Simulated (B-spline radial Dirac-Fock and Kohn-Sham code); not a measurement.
**Electron momentum distribution of Bk⁸³⁺: Compton profiles**

System: the Bk⁸³⁺ ion, configuration [Ne] 3s2 3p2.

The run's input, task.json:

```json
{"items": [{
  "Z": 97,
  "q": 83,
  "cfg": [[1, 0, 2], [2, 0, 2], [2, 1, 6], [3, 0, 2], [3, 1, 2]],
  "A": 247,
  "rrms": 5.8153,
  "do": ["scatter"],
  "s": [0.0, 0.05, 0.1, 0.15, 0.2, 0.25, 0.3, 0.35, 0.4, 0.45, 0.5, 0.6, 0.7, 0.8, 0.9, 1.0, 1.1, 1.2, 1.4, 1.6, 1.8, 2.0, 2.5, 3.0, 3.5, 4.0, 5.0, 6.0],
  "pz": [0, 0.1, 0.14, 0.18, 0.25, 0.34, 0.46, 0.63, 0.86, 1.2, 1.6, 2.1, 2.9, 4.0, 5.4, 7.3, 10.0, 14.0, 18.0, 25.0, 34.0],
  "hv_scatter": [1000, 2000, 20000, 30000, 50000, 200000, 500000, 1000000]
}]}
```

Launch: `python xray_run.py task.json out`

Calculated with a radial finite-basis atomic code, using the impulse approximation on Dirac-Fock densities. pz is in atomic units of momentum; subshell profiles are per electron, for a selection of subshells; open shells are spread over both j values by their weights.

```
  pz  J total  J 1s1/2  J 2p3/2  J 3s1/2  J 3p3/2
   0   0.2998  0.00681   0.0141   0.0487   0.0316
0.86   0.2989  0.00681   0.0141   0.0483   0.0316
 1.2   0.2980  0.00681   0.0141   0.0479   0.0316
 1.6   0.2966  0.00681   0.0141   0.0472   0.0316
 2.1   0.2942  0.00680   0.0141   0.0462   0.0315
 2.9   0.2893  0.00680   0.0141   0.0440   0.0315
   4   0.2804  0.00678   0.0140   0.0402   0.0312
 5.4   0.2659  0.00676   0.0140   0.0344   0.0305
 7.3   0.2428  0.00673   0.0140   0.0260   0.0286
  10   0.2078  0.00665   0.0138   0.0155   0.0239
  14   0.1626  0.00651   0.0133  0.00677   0.0147
  18   0.1305  0.00632   0.0123  0.00451  0.00718
  25  0.09441  0.00591  0.00987  0.00418  0.00215
  34  0.06176  0.00528  0.00641  0.00221  0.00174
```

J(0) = 0.2998. The 3s1/2 subshell gives the largest part, 32 %.

Mean momentum ⟨p⟩ by subshell (a.u.): 1s1/2 124, 2s1/2 44.6, 2p1/2 57.2, 2p3/2 44.6, 3s1/2 23.8, 3p1/2 28.0, 3p3/2 24.4.
